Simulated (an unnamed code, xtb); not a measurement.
GFN2-xTB against PBE0-D3(BJ) for SbTe2, multiplicity 2. Each level is taken at its own relaxed geometries (xtb for GFN2-xTB; the unnamed code for the rest; where no basis is named, def2-TZVP with def2 ECPs; DFT functionals carry a dispersion term only where D3 is named).

The structure compared is the lowest at PBE0-D3(BJ) among those that both levels reach and that pass the checks made (modes over 15 cm⁻¹, clear bonding, no singlet with degenerate open orbitals and, where defined, T1 under 0.022 for singlets or 0.03 for open shells and <S²> within 0.1 of the pure value). Its geometry at PBE0-D3(BJ):

```xyz
3

Te     1.5881    -0.0108     0.0000
Te    -0.8034     1.3699     0.0000
Sb    -0.7847    -1.3592     0.0000
```
Charge 0, spin multiplicity 2.

```json
[
 {"quantity": "mean Sb–Te bond (Å)", "GFN2-xTB": "2.735", "PBE0-D3(BJ)": "2.729", "GFN2-xTB − PBE0-D3(BJ)": "+0.006"},
 {"quantity": "mean Te–Te bond (Å)", "GFN2-xTB": "2.759", "PBE0-D3(BJ)": "2.761", "GFN2-xTB − PBE0-D3(BJ)": "-0.003"},
 {"quantity": "highest mode (cm⁻¹)", "GFN2-xTB": "240", "PBE0-D3(BJ)": "239", "GFN2-xTB − PBE0-D3(BJ)": "+1"},
 {"quantity": "harmonic zero-point energy (kcal/mol)", "GFN2-xTB": "0.81", "PBE0-D3(BJ)": "0.82", "GFN2-xTB − PBE0-D3(BJ)": "0.00"}
]
```

The ab initio and DFT runs are unrestricted. Only some starts were tried; other isomers or loose complexes may lie lower. Modes are matched by rank, not by symmetry. 

PBE0-D3(BJ) is itself an approximate functional, so these are differences between two approximations. Differences are taken before rounding.
Like structures have the same bonds, angles within 12° and torsions within 30°; open shells and d-metal species must also agree within 0.045 Å and 12 % in the top mode, and such a diatomic may not be both longer by over 0.015 Å and stiffer by over 3 % at one level, to screen out the grossest mismatches of electronic state.
Spin–orbit coupling is left out, which matters for heavy atoms. The multiplicity was held at 2; other spin states were not compared, and one may lie lower.
GFN2-xTB: This xTB method has no spin polarisation; the multiplicity only sets the occupations.
Bonds are judged by distance (1.2 times the sum of covalent radii, 1.32 for bridging hydrogen, 1.5 where pieces are held stiffly; atoms across a flat four-ring of two O, N, S or halogen bridges, and doubly bridged s-block atoms, are not joined).
